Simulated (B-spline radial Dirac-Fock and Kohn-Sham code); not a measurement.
Md⁶⁺: eigenvalues, ΔSCF and the reference

System: the Md⁶⁺ ion in the configuration 1s2 2s2 2p6 3s2 3p6 3d10 4s2 4p6 4d10 4f14 5s2 5p6 5d10 5f9 6s2 6p6.

The density-functional columns are spherical, spin-unpolarised Dirac-Kohn-Sham results without Breit or QED terms: −ε is minus the orbital energy of the initial state and ΔSCF the difference of two total energies. The reference in the last column comes from ΔSCF Dirac-Fock with Breit, self-energy and vacuum polarisation, finite nucleus, configuration average. All numbers are from an atomic code on a B-spline grid, in eV; a selection of levels is shown. The Kohn-Sham columns are given as differences from the reference. For the 1s level of heavy atoms much of the gap between ΔSCF and the reference is the Breit and QED part, -1027.9 eV here; for other levels the error of the functional can be larger.

| level | PBE −ε − DF | PBE ΔSCF − DF | LDA −ε − DF | LDA ΔSCF − DF | Dirac-Fock |
| --- | --- | --- | --- | --- | --- |
| K (1s) | +232.1 | +1144.5 | +128.6 | +1037.0 | 145621.7 |
| L1 (2s) | -167.8 | +11.2 | -185.8 | -6.4 | 28498.9 |
| L2 (2p1/2) | -81.6 | +156.9 | -91.2 | +147.5 | 27539.3 |
| L3 (2p3/2) | -157.5 | +14.8 | -160.6 | +12.0 | 21457.2 |
| M1 (3s) | -125.7 | -70.2 | -130.4 | -74.9 | 7549.7 |
| M2 (3p1/2) | -98.3 | -37.6 | -100.5 | -39.7 | 7112.0 |
| M3 (3p3/2) | -105.1 | -55.1 | -105.6 | -55.5 | 5665.7 |
| M4 (3d3/2) | -79.7 | -19.1 | -79.5 | -18.8 | 4994.5 |
| M5 (3d5/2) | -84.1 | -26.8 | -83.7 | -26.4 | 4721.9 |
| N1 (4s) | -78.0 | -52.6 | -80.1 | -54.6 | 2132.7 |
| N2 (4p1/2) | -66.6 | -40.9 | -67.6 | -41.9 | 1929.0 |
| N3 (4p3/2) | -65.2 | -42.5 | -66.0 | -43.2 | 1531.2 |
| N4 (4d3/2) | -49.9 | -26.7 | -49.9 | -26.7 | 1212.3 |
| N5 (4d5/2) | -49.6 | -27.2 | -49.6 | -27.2 | 1142.0 |
| N6 (4f5/2) | -28.0 | -4.1 | -27.5 | -3.5 | 720.5 |
| N7 (4f7/2) | -28.6 | -5.0 | -28.0 | -4.5 | 701.5 |
| O1 (5s) | -34.0 | -20.0 | -33.7 | -19.7 | 576.3 |
| O2 (5p1/2) | -27.8 | -14.1 | -27.3 | -13.5 | 489.7 |
| O3 (5p3/2) | -29.1 | -16.5 | -29.2 | -16.6 | 386.8 |
| O4 (5d3/2) | -17.9 | -6.0 | -17.8 | -5.8 | 257.5 |
| O5 (5d5/2) | -17.9 | -6.2 | -17.9 | -6.1 | 241.9 |
| O6,7 (5f) | -7.7 | +2.4 | -7.5 | +2.6 | 97.56 |
| P1 (6s) | -12.0 | -3.2 | -11.6 | -2.8 | 154.2 |
| P2 (6p1/2) | -7.3 | +1.0 | -6.9 | +1.5 | 123.3 |
| P3 (6p3/2) | -6.4 | +1.1 | -6.0 | +1.5 | 102.0 |

Values without a named source are computed, but for edge energies of neutral atoms, which are taken from tables.

One of the runs behind this took 17 s (wall time) on one thread of Intel Xeon Platinum 8375C (Ice Lake). The host was shared, so the time is rough.
